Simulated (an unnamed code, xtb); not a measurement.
## GaH2OS+: which of two structures lies lower

Structure I: a singlet given by its coordinates. Structure II: a singlet given by its coordinates. Both are isolated ions in the gas phase, relaxed with PBE0-D3(BJ)/def2-SVP.

I (Å):

```xyz
5

Ga   -0.2319    0.0879    0.2828
O     0.9201   -0.5473    1.3717
S    -1.7918    0.9473   -0.8677
H     1.5722   -1.2190    1.1177
H    -0.9780    1.9586   -1.2768
```

Close contacts (Å): Ga1–O2 1.71, Ga1–S3 2.12, O2–H4 0.97, S3–H5 1.36.

II (Å):

```csv
atom,x (Å),y (Å),z (Å)
Ga,-2.5420,1.9374,1.2199
O,-1.1151,0.4850,0.3230
S,0.1166,0.6575,1.4888
H,-0.1848,-0.4565,2.2068
H,-0.8156,0.0176,-0.4782
```

Close contacts (Å): Ga1–O2 2.22, O2–S3 1.70, O2–H5 0.97, S3–H4 1.36.

Problem. Estimate E(II) − E(I) at the level CCSD(T)/def2-TZVPP.

Solution. Calculated at CCSD(T)/def2-TZVPP: E(II) − E(I) = +0.821 eV, so structure I lies lower.

How the difference moves with the method:

| level | geometry | E(II) − E(I) (eV) | departure from the last row (eV) | job, with rough time for the two |
| --- | --- | --- | --- | --- |
| PBE0-D3(BJ)/def2-SVP | PBE0-D3(BJ)/def2-SVP | +0.601 | −0.219 | optimisation, 35 s |
| HF/def2-TZVPP | PBE0-D3(BJ)/def2-SVP | +0.701 | −0.119 | part of the CCSD(T) run |
| MP2/def2-TZVPP | PBE0-D3(BJ)/def2-SVP | +1.044 | +0.223 | part of the CCSD(T) run |
| CCSD(T)/def2-TZVPP | PBE0-D3(BJ)/def2-SVP | +0.821 |  | single point, 50 s |

None of the levels shown reverses the order. The largest departure from CCSD(T)/def2-TZVPP is that of MP2/def2-TZVPP, 0.223 eV. Levels run at GFN2-xTB geometries aren't shown.

With harmonic frequencies from PBE0-D3(BJ)/def2-SVP (ideal gas, rigid rotor, one conformer each, 298.15 K, 1 atm): the zero-point term adds +0.046 eV; ΔH is +0.856 and ΔG +0.840 eV.

The correlated steps freeze 15 core orbitals; the filled d shell of Ga is correlated, in a basis made for valence electrons. Run with the unnamed code; the last row on 1 thread of Intel(R) Xeon(R) Platinum 8375C CPU @ 2.90GHz (Ice Lake) on a shared host.

Timing: on one thread of Intel Xeon Platinum 8375C (Ice Lake). The machines were shared, and the unnamed code was a development build.
